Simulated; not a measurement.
The germanium ion Ge+, 31 electrons, occupied as [Ar] 3d10 4s2 4p1.

Calculated with a radial shooting solver on a logarithmic mesh with Libxc functionals: scalar-relativistic Kohn-Sham, HCTH/407, spin-unpolarised, spherical densities, point nucleus.

Energy parts (hartree):
| part | energy |
|---|---|
| total | -2099.94930 |
| kinetic | 2137.66077 |
| electron-nucleus | -5050.98771 |
| Hartree | 894.17798 |
| exchange-correlation | -80.80034 |

Orbitals (lengths in bohr, moments of r in powers of bohr; <r^-3> diverges for s and p1/2):
| orbital | occ. | eigenvalue (hartree) | <r^-3> |
|---|---|---|---|
| 1s | 2 | -402.9665 | - |
| 2s | 2 | -50.82591 | - |
| 2p | 6 | -44.50652 | 995.3 |
| 3s | 2 | -6.56638 | - |
| 3p | 6 | -4.62714 | 134.9 |
| 3d | 10 | -1.44915 | 14.36 |
| 4s | 2 | -0.73329 | - |
| 4p | 1 | -0.41688 | 7.652 |
| 5s | 0 | -0.17555 | - |

The highest occupied level is 4p at -11.344 eV. The density falls to 0.001 e/bohr^3 at r = 3.95 bohr.

The calculation behind this took 0.12 s of wall time on one thread (processor not recorded).
